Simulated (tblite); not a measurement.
Record of a relaxation.

Compound: C2H4AsGe (doublet state).
SMILES with atom numbers: `[C:1]#[C:2][GeH2:3][AsH2:4]` (hydrogens: H5, H6 on Ge3; H7, H8 on As4)
Bond orders are those of one Lewis drawing.

Computed with GFN2-xTB (tblite), gas phase: L-BFGS steps from a force-field or distance-geometry start until the largest atomic force falls under 0.01 eV/Å. 14 of its 80 geometries are shown.

Step 0: E = -283.1766 eV, largest atomic force 1.207 eV/Å
```
atom  x, y, z in Å  |  force x, y, z in eV/Å
C1     -1.679    2.361    0.166    0.063  -0.535  -0.025
C2     -1.313    1.212    0.093   -0.182   0.647   0.016
Ge3    -0.690   -0.585   -0.001    0.411   0.048   0.120
As4     1.680   -0.573   -0.390    0.643  -0.659  -0.430
H5     -1.317   -1.340   -1.192   -0.028   0.129   0.341
H6     -0.978   -1.321    1.319   -0.155   0.016  -0.266
H7      1.966    0.810   -1.085   -0.207  -0.384   1.029
H8      2.338   -0.554    1.067   -0.545   0.738  -0.785
```

Step 6: E = -283.6710 eV, largest atomic force 0.299 eV/Å
```
atom  x, y, z in Å  |  force x, y, z in eV/Å
C1     -1.706    2.348    0.167    0.052  -0.294  -0.020
C2     -1.296    1.221    0.091    0.100   0.085   0.014
Ge3    -0.564   -0.572   -0.004   -0.019  -0.047   0.075
As4     1.788   -0.719   -0.494    0.061   0.041   0.105
H5     -1.331   -1.298   -1.106   -0.092   0.076   0.006
H6     -1.017   -1.313    1.267    0.049   0.136  -0.112
H7      1.917    0.727   -0.857   -0.061   0.015  -0.014
H8      2.219   -0.384    0.912   -0.091  -0.011  -0.054
```

Step 12: E = -283.6942 eV, largest atomic force 0.267 eV/Å
```
atom  x, y, z in Å  |  force x, y, z in eV/Å
C1     -1.714    2.284    0.163    0.041  -0.104   0.000
C2     -1.210    1.196    0.094   -0.028   0.266   0.001
Ge3    -0.547   -0.595   -0.018    0.144  -0.056  -0.083
As4     1.810   -0.716   -0.486   -0.027  -0.001  -0.050
H5     -1.380   -1.256   -1.099   -0.064  -0.040  -0.069
H6     -1.006   -1.268    1.254   -0.019  -0.091   0.134
H7      1.881    0.735   -0.857   -0.021  -0.016   0.013
H8      2.176   -0.371    0.925   -0.025   0.042   0.053
```

Step 18: E = -283.6995 eV, largest atomic force 0.092 eV/Å
```
atom  x, y, z in Å  |  force x, y, z in eV/Å
C1     -1.717    2.272    0.165    0.014   0.015   0.006
C2     -1.170    1.207    0.090    0.033  -0.031  -0.011
Ge3    -0.537   -0.608   -0.027   -0.082   0.030  -0.028
As4     1.818   -0.715   -0.485   -0.003  -0.030  -0.036
H5     -1.405   -1.251   -1.108    0.033   0.004   0.037
H6     -0.998   -1.272    1.264    0.019  -0.032  -0.008
H7      1.865    0.735   -0.855   -0.005   0.013  -0.005
H8      2.153   -0.358    0.931   -0.009   0.031   0.044
```

Step 24: E = -283.7010 eV, largest atomic force 0.052 eV/Å
```
atom  x, y, z in Å  |  force x, y, z in eV/Å
C1     -1.708    2.271    0.168    0.001   0.052   0.007
C2     -1.149    1.212    0.085    0.006  -0.043   0.002
Ge3    -0.545   -0.608   -0.031    0.011  -0.016   0.020
As4     1.812   -0.715   -0.482    0.016   0.014   0.036
H5     -1.408   -1.255   -1.104   -0.013  -0.009  -0.012
H6     -0.987   -1.287    1.260    0.001   0.000  -0.014
H7      1.858    0.734   -0.857   -0.003   0.001  -0.018
H8      2.137   -0.343    0.938   -0.019   0.001  -0.020
```

Step 30: E = -283.7025 eV, largest atomic force 0.075 eV/Å
```
atom  x, y, z in Å  |  force x, y, z in eV/Å
C1     -1.669    2.285    0.177    0.041  -0.063  -0.001
C2     -1.147    1.207    0.087   -0.026   0.030   0.016
Ge3    -0.546   -0.616   -0.035   -0.008  -0.007  -0.019
As4     1.816   -0.710   -0.469   -0.024  -0.003  -0.022
H5     -1.417   -1.265   -1.103    0.004   0.010  -0.018
H6     -0.979   -1.311    1.249   -0.008   0.013   0.018
H7      1.847    0.733   -0.879    0.004  -0.019   0.014
H8      2.104   -0.314    0.949    0.017   0.038   0.012
```

Step 36: E = -283.7039 eV, largest atomic force 0.024 eV/Å
```
atom  x, y, z in Å  |  force x, y, z in eV/Å
C1     -1.617    2.289    0.189   -0.015   0.016   0.010
C2     -1.147    1.189    0.098    0.019  -0.011  -0.003
Ge3    -0.550   -0.632   -0.045   -0.001   0.002   0.008
As4     1.814   -0.707   -0.454    0.005  -0.010   0.013
H5     -1.427   -1.268   -1.116    0.011   0.000  -0.005
H6     -0.976   -1.323    1.244   -0.022  -0.006  -0.003
H7      1.837    0.724   -0.896   -0.010   0.001  -0.015
H8      2.076   -0.263    0.957    0.012   0.008  -0.005
```

Step 43: E = -283.7066 eV, largest atomic force 0.078 eV/Å
```
atom  x, y, z in Å  |  force x, y, z in eV/Å
C1     -1.532    2.290    0.244    0.001  -0.062  -0.010
C2     -1.116    1.172    0.118   -0.022   0.072   0.021
Ge3    -0.557   -0.660   -0.035   -0.008  -0.002  -0.006
As4     1.816   -0.711   -0.397    0.007  -0.003  -0.010
H5     -1.395   -1.268   -1.154    0.018   0.023  -0.002
H6     -1.060   -1.366    1.216    0.017  -0.004   0.011
H7      1.782    0.671   -0.975    0.010  -0.021  -0.026
H8      2.071   -0.118    0.958   -0.022  -0.003   0.020
```

Step 49: E = -283.7082 eV, largest atomic force 0.065 eV/Å
```
atom  x, y, z in Å  |  force x, y, z in eV/Å
C1     -1.562    2.283    0.246   -0.030   0.054   0.007
C2     -1.108    1.179    0.134    0.011  -0.044   0.006
Ge3    -0.552   -0.652   -0.028    0.004  -0.016   0.001
As4     1.819   -0.722   -0.393   -0.003   0.004   0.065
H5     -1.376   -1.244   -1.164   -0.021   0.000   0.004
H6     -1.059   -1.367    1.221    0.018   0.009  -0.034
H7      1.787    0.647   -1.003    0.018  -0.013   0.013
H8      2.060   -0.114    0.963    0.003   0.005  -0.062
```

Step 55: E = -283.7100 eV, largest atomic force 0.095 eV/Å
```
atom  x, y, z in Å  |  force x, y, z in eV/Å
C1     -1.492    2.282    0.318   -0.017  -0.002   0.010
C2     -1.077    1.162    0.204   -0.007  -0.027  -0.014
Ge3    -0.553   -0.675   -0.020    0.002   0.045   0.022
As4     1.824   -0.743   -0.288    0.007   0.091  -0.021
H5     -1.322   -1.201   -1.221   -0.048  -0.009  -0.003
H6     -1.127   -1.430    1.173    0.001  -0.005  -0.018
H7      1.754    0.505   -1.126    0.045  -0.079   0.026
H8      2.003    0.108    0.936    0.016  -0.013  -0.002
```

Step 61: E = -283.7131 eV, largest atomic force 0.046 eV/Å
```
atom  x, y, z in Å  |  force x, y, z in eV/Å
C1     -1.553    2.279    0.342    0.002  -0.016   0.020
C2     -1.097    1.173    0.242   -0.006   0.001  -0.034
Ge3    -0.551   -0.652   -0.018   -0.005  -0.002  -0.016
As4     1.832   -0.764   -0.243    0.006   0.027   0.022
H5     -1.317   -1.163   -1.234    0.004   0.017   0.015
H6     -1.135   -1.443    1.143   -0.008  -0.003   0.023
H7      1.809    0.410   -1.177    0.021  -0.003   0.009
H8      2.022    0.170    0.920   -0.014  -0.021  -0.039
```

Step 67: E = -283.7138 eV, largest atomic force 0.023 eV/Å
```
atom  x, y, z in Å  |  force x, y, z in eV/Å
C1     -1.570    2.275    0.331   -0.001   0.001   0.014
C2     -1.103    1.176    0.216   -0.001  -0.001  -0.011
Ge3    -0.551   -0.649   -0.024    0.002  -0.004   0.005
As4     1.832   -0.764   -0.267    0.000   0.021   0.006
H5     -1.339   -1.169   -1.219    0.005  -0.004  -0.001
H6     -1.113   -1.428    1.159    0.001   0.011  -0.003
H7      1.826    0.448   -1.152    0.004  -0.013   0.008
H8      2.028    0.121    0.931   -0.010  -0.010  -0.018
```

Step 73: E = -283.7142 eV, largest atomic force 0.014 eV/Å
```
atom  x, y, z in Å  |  force x, y, z in eV/Å
C1     -1.564    2.271    0.364   -0.003   0.004   0.007
C2     -1.101    1.173    0.224    0.001   0.001   0.003
Ge3    -0.551   -0.651   -0.022    0.002   0.003  -0.004
As4     1.835   -0.767   -0.236   -0.001  -0.008  -0.002
H5     -1.325   -1.156   -1.233    0.001  -0.013  -0.004
H6     -1.131   -1.438    1.147    0.002   0.011  -0.004
H7      1.833    0.397   -1.182   -0.002   0.001  -0.003
H8      2.012    0.180    0.914   -0.001   0.002   0.007
```

Step 79: E = -283.7144 eV, largest atomic force 0.005 eV/Å
```
atom  x, y, z in Å  |  force x, y, z in eV/Å
C1     -1.568    2.271    0.373    0.001  -0.004  -0.001
C2     -1.103    1.176    0.216   -0.002   0.005   0.000
Ge3    -0.551   -0.648   -0.028   -0.001  -0.002  -0.001
As4     1.835   -0.768   -0.239    0.000   0.001   0.000
H5     -1.325   -1.168   -1.232    0.001   0.001   0.002
H6     -1.127   -1.425    1.149    0.000   0.000   0.000
H7      1.837    0.401   -1.179    0.000   0.000   0.000
H8      2.011    0.171    0.917    0.000   0.000   0.000
```

**Question.** Summarise the path.

**Answer.** The energy falls by 12.40 kcal/mol from step 0 to step 79; nine tenths of that is first reached at step 5. It never rises by more than 0.2 meV. The largest force goes from 1.207 to 0.005 eV/Å. Among the bonds As4–H8 changes most, from 1.598 to 1.500 Å; the atoms move by 0.383 Å rms after alignment.

**Question.** Follow the three bonds and two angles with the largest change from start to end.

**Answer.** 
```csv
step,E above end (kcal/mol),largest force (eV/Å),As4–H8 (Å),As4–H7 (Å),Ge3–H5 (Å),H7–As4–H8 (°),Ge3–As4–H8 (°)
0,12.40,1.207,1.598,1.575,1.544,108.5,105.0
3,1.55,0.583,1.480,1.497,1.539,89.2,93.4
7,0.89,0.205,1.508,1.496,1.524,88.8,94.2
10,0.61,0.173,1.495,1.496,1.519,89.1,93.5
14,0.38,0.114,1.505,1.500,1.520,89.9,91.7
17,0.35,0.079,1.501,1.498,1.526,89.8,91.6
21,0.31,0.038,1.500,1.498,1.524,89.5,91.6
24,0.31,0.052,1.504,1.498,1.522,89.4,91.4
27,0.29,0.079,1.504,1.497,1.521,89.9,90.5
31,0.27,0.114,1.500,1.501,1.524,89.9,90.5
34,0.24,0.029,1.502,1.500,1.524,89.5,90.3
38,0.23,0.062,1.500,1.495,1.523,89.7,90.0
41,0.19,0.067,1.499,1.497,1.524,89.7,90.6
45,0.17,0.030,1.502,1.500,1.524,89.5,91.1
48,0.16,0.051,1.505,1.499,1.523,89.9,90.8
52,0.11,0.036,1.500,1.501,1.523,89.6,90.3
55,0.10,0.095,1.501,1.506,1.521,89.4,90.6
58,0.06,0.103,1.505,1.502,1.522,90.1,90.9
62,0.02,0.034,1.500,1.498,1.524,89.8,91.4
65,0.02,0.021,1.500,1.501,1.522,89.6,91.2
69,0.01,0.025,1.502,1.500,1.523,89.8,91.1
72,0.00,0.015,1.500,1.500,1.523,89.7,91.1
76,0.00,0.027,1.499,1.500,1.523,89.7,91.1
79,0.00,0.005,1.500,1.500,1.523,89.7,91.0
```

The cost below is that of the whole relaxation. Hardware: an Arm Neoverse N1 with one thread, shared host with 64 logical CPUs at a one-minute load of 42. Cost: 0.48 s.
